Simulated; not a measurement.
Compare A (`C#[C][SnH]([CH3])[F]`) with its isomer B (`C=C=[C](F)[SnH3]`).

Program: an electronic-structure code. Geometries: PBE0-D4/def2-TZVP. ΔE: electronic, gas phase. CCSD(T)/CBS adds triple-zeta CCSD(T) − MP2 to the extrapolated MP2 energy (def2 sets, frozen cores). Functionals use def2-TZVPP. B3LYP here is the variant with VWN-RPA as its local correlation; programs differ in this. def2 core potentials past Kr. For Sn outer-core shells are correlated without core-valence functions, which leaves a few kJ/mol of doubt a bond.

A:

```xyz
10

C     2.523   -1.312    0.270
C     1.353   -1.059    0.120
Sn   -0.643   -0.570   -0.180
C    -0.947    1.525   -0.140
F    -1.549   -1.241    1.381
H     3.554   -1.544    0.411
H    -1.296   -1.454   -1.477
H    -0.434    1.993   -0.981
H    -2.013    1.743   -0.198
H    -0.545    1.918    0.793
```

B:

```xyz
10

C     0.5309    2.0870   -0.8160
C     0.6171    0.8026   -0.6248
C     0.6204   -0.4726   -0.3731
F     1.5576   -1.2889   -0.9183
Sn   -0.8132   -1.4276    0.8979
H    -0.0526    2.4982   -1.6346
H     1.0486    2.7903   -0.1701
H    -1.6458   -2.6087   -0.0061
H    -1.8736   -0.2169    1.4493
H     0.0105   -2.1634    2.1959
```

(1) Which is lower in electronic energy at CCSD(T)/CBS, and by how much? (Best estimate.)

(2) Give E(B) − E(A) in kJ/mol with B2PLYP, CCSD/def2-TZVPP, PBE0-D4, PBE-D4, MP2/def2-TZVPP, B3LYP-D4, ωB97M-V. (Best estimate.)

Largest T1 diagnostic: 0.014.

Results:

(1) Computed: A, by 214.9 kJ/mol.

(2) The program gave: B2PLYP 198.1, CCSD/def2-TZVPP 203.2, PBE0-D4 168.5, PBE-D4 157.1, MP2/def2-TZVPP 226.3, B3LYP-D4 175.0, ωB97M-V 188.0. None reverses the order clearly.

From PBE to PBE0 (25 % exact exchange), in def2-TZVPP and without D4, E(B) − E(A) moves by +11.3 kJ/mol.

Wall times of runs on species here (10 atoms): PBE-D4/def2-TZVPP single point (2 runs), 1.1 to 2 s each; PBE0-D4/def2-TZVPP single point (2 runs), 1.9 to 2.3 s each; wB97M-V/def2-TZVPP single point (2 runs), 4 to 8 s each; B97M-V/def2-TZVPP single point, 6 s; CCSD(T)/def2-TZVPP single point (2 runs), 67 s to 2.7 min each; PBE0-D4/def2-TZVP vibrational analysis, 2.1 min. They ran on 4 threads of AMD EPYC 9R45 (where recorded). Some hosts were shared with other jobs. The program was a development build.
